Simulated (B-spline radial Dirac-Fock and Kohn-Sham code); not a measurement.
**Form factor and incoherent scattering function of Am¹⁰⁺**

System: Am¹⁰⁺, configuration [Xe] 4f14 5d10 5f3 6s2 6p2.

The computed values come from a radial B-spline solver: configuration-average Dirac-Fock orbitals. f₀ is the Fourier transform of the spherical electron density, S the Waller-Hartree incoherent function, and s = sin θ/λ. The electron scattering factor follows from the Mott-Bethe formula f_e = 0.023934 Å⁻¹·(Z − f₀)/s².

```
s (Å⁻¹)      f₀       S  f_e (Å)
      0  85.000   0.000        –
   0.05  84.491   0.502  100.610
    0.1  83.013   1.899   28.689
   0.15  80.706   3.917   15.205
    0.2  77.768   6.238   10.311
   0.25  74.422   8.607    7.880
    0.3  70.878  10.884    6.415
   0.35  67.309  13.024    5.410
    0.4  63.841  15.042    4.661
   0.45  60.551  16.970    4.072
    0.5  57.477  18.836    3.592
    0.6  52.003  22.428    2.859
    0.7  47.348  25.840    2.328
    0.8  43.368  29.053    1.931
    0.9  39.929  32.069    1.627
      1  36.920  34.876    1.390
    1.1  34.245  37.451    1.202
    1.2  31.830  39.774    1.050
    1.4  27.588  43.723    0.823
    1.6  23.992  47.009    0.664
    1.8  21.010  49.910    0.547
      2  18.636  52.567    0.457
    2.5  14.864  58.426    0.307
      3  12.739  63.184    0.219
    3.5  11.013  66.795    0.164
      4   9.379  69.495    0.128
      5   6.799  73.297    0.084
      6   5.387  75.932    0.060
```

f₀ starts at the number of electrons, 85, and has fallen to half at s ≈ 0.83 Å⁻¹. The sum of ⟨r²⟩ over the electrons is 27.87 bohr². For an ion f_e diverges as s goes to zero, because of the net charge.
